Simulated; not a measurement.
Input (B3LYP/def2-TZVPD):

Input:
```yaml
crystal:
  periodic: [false, false, false]
  atoms:
    - {symbol: Au, position_ang: [-0.00000000, -0.00000000, -1.27682546]}
    - {symbol: Au, position_ang: [0.00000000, 0.00000000, 1.27682546]}
basis:
  gaussian:
    orbitals: def2-TZVPD
hamiltonian:
  xc: {name: B3LYP}
magnetization: {spin_polarized: true, initial_magnetization: 2}
```

Output:

```
Functional definition: B3LYP
integrals: 0.03 GiB planned
800 factors; their error is unknown
mean field: 0.34 GiB planned
mean field evaluation 1: about -7387.0249 eV, gradient 1.9e1 eV
mean field evaluation 2: about -7385.4300 eV, gradient 3.0e1 eV
mean field evaluation 4: about -7388.3134 eV, gradient 7.0e-1 eV
mean field evaluation 8: about -7388.3760 eV, gradient 7.8e-3 eV
mean field evaluation 16: about -7388.3760 eV, gradient 1.5e-5 eV
mean field evaluation 32: about -7388.1782 eV, gradient 3.7e-3 eV
mean field -7388.37596139 eV, -271.5178085599 hartree, gradient 3.5e-6 eV, S^2 2.002300; 8 other end points of the search recorded, 0 dependent functions left out
reference -7388.37615163 eV, -271.5178155512 hartree; 20, 18 occupied and 66, 68 virtual orbitals, 800 factors
Total energy: -7388.37615163 eV, -271.5178155512 hartree
```

This state (charge 0, triplet) is run at the relaxed geometry of the species with charge 0 and multiplicity 1, and is a spin state other than that species' own.
